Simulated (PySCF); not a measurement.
NMR parameters of [Cd(tn)2]2+

[Cd(tn)2]2+, [C6H20CdN4]2+, point group C2.

Geometry:
```csv
atom,x (Å),y (Å),z (Å)
Cd1,0.128,-0.220,-0.193
N2,0.513,-0.174,2.047
C3,1.657,0.696,2.439
C4,2.968,0.323,1.764
C5,3.130,0.698,0.299
N6,2.356,-0.169,-0.632
H7,-0.314,0.116,2.576
H8,0.699,-1.124,2.381
H9,1.386,1.736,2.199
H10,1.785,0.647,3.532
H11,3.765,0.848,2.313
H12,3.190,-0.749,1.916
H13,4.196,0.650,0.029
H14,2.809,1.739,0.134
H15,2.736,-1.119,-0.582
H16,2.553,0.126,-1.593
N17,-1.222,1.375,-1.082
C18,-2.669,1.027,-1.031
C19,-3.007,-0.286,-1.721
C20,-2.629,-1.572,-1.002
N21,-1.172,-1.877,-1.046
H22,-1.089,2.288,-0.638
H23,-0.962,1.536,-2.060
H24,-2.969,0.991,0.028
H25,-3.249,1.840,-1.495
H26,-4.102,-0.304,-1.841
H27,-2.617,-0.291,-2.755
H28,-3.184,-2.412,-1.448
H29,-2.930,-1.522,0.056
H30,-0.906,-2.053,-2.020
H31,-1.012,-2.775,-0.580
```

Total charge +2.

GIAO calculations in PySCF on the PBE0-D3(BJ)/def2-SVP structure: isolated species, scalar relativity only through the core potential, equivalent atoms averaged; basis pcSseg-1 (def2-TZVP on Cd).

Question: Give the isotropic shieldings (ppm) with B3LYP, PBE0.

Answer: 
```
                         atoms                             environment  B3LYP   PBE0
                 N2/N6/N17/N21           nitrogen bonded to C, Cd, 2 H  218.0  224.9
                 C3/C5/C18/C20              carbon bonded to C, N, 2 H  127.2  134.3
                        C4/C19               carbon bonded to 2 C, 2 H  147.3  154.0
H9/H10/H13/H14/H24/H25/H28/H29     hydrogen on a carbon bonded to C, N  27.91  27.82
 H7/H8/H15/H16/H22/H23/H30/H31  hydrogen on a nitrogen bonded to C, Cd  29.04  28.98
               H11/H12/H26/H27      hydrogen on a carbon bonded to 2 C  29.16  29.06
            HOMO–LUMO gap (eV)                                       –   6.80   7.32
```

Question: And the chemical shifts, against references computed in the same way?

Answer: 
| atoms | nucleus, reference | B3LYP | PBE0 |
| --- | --- | --- | --- |
| N2/N6/N17/N21 | 15N, NH3 | 45.5 | 40.7 |
| C3/C5/C18/C20 | 13C, TMS | 52.1 | 50.1 |
| C4/C19 | 13C, TMS | 32.0 | 30.4 |
| H9/H10/H13/H14/H24/H25/H28/H29 | 1H, TMS | 3.47 | 3.45 |
| H7/H8/H15/H16/H22/H23/H30/H31 | 1H, TMS | 2.34 | 2.29 |
| H11/H12/H26/H27 | 1H, TMS | 2.22 | 2.21 |

Question: Which part of the shielding of N2/N6/N17/N21 depends on the functional?

Answer: Diamagnetic: B3LYP 323, PBE0 323 ppm; paramagnetic: B3LYP -105, PBE0 -98 ppm. The diamagnetic part, set mainly by inner electrons, hardly moves; the paramagnetic part goes with low-lying magnetically allowed excitations and carries the spread.

The ion is multiply charged and has no counter-ions or solvent here.

Cd is described by an effective core potential, so it has no shielding of its own here; spin–orbit effects on the atoms bonded to it, which can be large, are absent, and the values of these neighbours are rough. Experimental scales use liquid or dissolved standards, which lie at an offset from isolated NH3 (liquid NH3: subtract about 20 ppm).

Wall times with 31 atoms in the input: B3LYP/pcSseg-1 Cd:def2-TZVP NMR shielding, 1.8 min; PBE0/pcSseg-1 Cd:def2-TZVP NMR shielding, 2.2 min. They ran on one thread of Arm Neoverse V2. This isn't a like-for-like benchmark. The hosts were shared with other jobs, which can slow a run.
